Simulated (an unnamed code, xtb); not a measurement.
One start, two levels: H3O4Si (intended: SMILES [O][Si](O)(O)O), every atom displaced at random, sigma 0.30 A.

```xyz
8

O     -0.3202    -0.2328     1.7667
Si    -0.1226     0.0569     0.0287
O      0.6807    -1.6236    -0.2499
O     -1.0914     0.8813    -1.1871
O      0.8560     1.4339     0.0041
H      0.3460    -2.1589    -0.8531
H     -1.9321     0.7084    -0.4214
H      1.5835     0.9347     0.9120
```
Charge 0, spin multiplicity 2.

With GFN2-xTB as run in xtb the first stationary point (minimum) lies 104.0 kcal/mol below the start; the intended bonds are there; point group C1.

Question: What does PBE0/def2-TZVP, unrestricted (unnamed code) give from the same start?

Answer: The same connectivity: the first stationary point (minimum) lies 108.3 kcal/mol below the start; the intended bonds are there; point group C1.
Distances (Å): O1–Si2 1.656, Si2–O3 1.622, Si2–O4 1.624, Si2–O5 1.631, O3–H6 0.959, O4–H7 0.958, O5–H8 0.959; angles (°): O1–Si2–O3 107.1, O1–Si2–O4 116.5, O1–Si2–O5 102.2, O3–Si2–O4 106.6, O3–Si2–O5 116.6, O4–Si2–O5 108.3, Si2–O3–H6 116.9, Si2–O4–H7 118.3, Si2–O5–H8 117.6. GFN2-xTB: This xTB method has no spin polarisation; the multiplicity only sets the occupations.
PBE0: <S²> = 0.75. Bonds are judged by distance (1.2 times the sum of covalent radii, 1.32 for bridging hydrogen, 1.5 where pieces are held stiffly; atoms across a flat four-ring of two O, N, S or halogen bridges, and doubly bridged s-block atoms, are not joined).
